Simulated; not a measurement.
`O=C1C[SiH]1[SiH2]O` + H₂ → `O=C1C[SiH]1[SiH3]` + H₂O  (hydrogenolysis of the Si–O bond)

Program: an electronic-structure code. Geometries: PBE0-D4/def2-TZVP. ΔE: electronic, gas phase. CCSD(T)/CBS adds triple-zeta CCSD(T) − MP2 to the extrapolated MP2 energy (def2 sets, frozen cores). This one scheme is used for every species. DFT in def2-TZVPP. B3LYP here is the variant with VWN-RPA as its local correlation; programs differ in this. One conformer a species, not always the lowest.

| level | ΔE (kJ/mol) | difference from CCSD(T)/CBS |
| --- | --- | --- |
| PBE-D4 | 52.4 | -3.5 |
| r2SCAN-D4 | 60.8 | 4.9 |
| PBE0-D4 | 50.9 | -5.0 |
| B3LYP-D4 | 59.4 | 3.5 |
| ωB97X-V | 57.1 | 1.2 |
| ωB97M-V | 58.5 | 2.6 |
| B2PLYP | 58.3 | 2.4 |
| PBE | 49.5 | -6.4 |
| r2SCAN | 60.0 | 4.1 |
| PBE0 | 48.4 | -7.5 |
| B3LYP | 54.8 | -1.1 |
| HF/def2-TZVPP | 53.2 | -2.7 |
| MP2/def2-TZVPP | 61.5 | 5.6 |
| SCS-MP2/def2-TZVPP | 60.0 | 4.1 |
| CCSD/def2-TZVPP | 53.1 | -2.8 |
| CCSD(T)/def2-TZVPP | 55.0 | -0.9 |
| HF/def2-QZVPP | 53.8 | -2.1 |
| MP2/def2-QZVPP | 62.2 | 6.3 |
| SCS-MP2/def2-QZVPP | 60.6 | 4.7 |
| HF/CBS(def2) | 53.9 | -2.0 |
| MP2/CBS(def2) | 62.4 | 6.5 |
| CCSD/CBS(def2) | 54.0 | -1.9 |
| CCSD(T)/CBS | 55.9 | 0 |

Largest T1 diagnostic among the species: 0.017.

The D4 term adds +4.6 kJ/mol with B3LYP and +2.5 kJ/mol with PBE0; it sums over pairs of atoms, weighted by their polarisabilities, and B3LYP, whose exchange is more repulsive, gets the larger term.

CCSD(T)/CBS has its own doubt, a few kJ/mol and more with outer-core shells, so smaller differences from it don't rank the levels.

Wall-clock times of runs on species here (2 to 12 atoms): B97M-V/def2-TZVPP single point (3 runs), 0.15 to 11 s each; PBE0-D4/def2-TZVPP single point (4 runs), 0.05 to 3.8 s each; wB97X-V/def2-TZVPP single point (4 runs), 0.15 to 9 s each; CCSD(T)/def2-TZVPP single point (4 runs), 0.1 s to 4.5 min each. They ran on 2 to 4 threads of Arm Neoverse V2 (where recorded). Some hosts were shared with other jobs. The program was a development build.
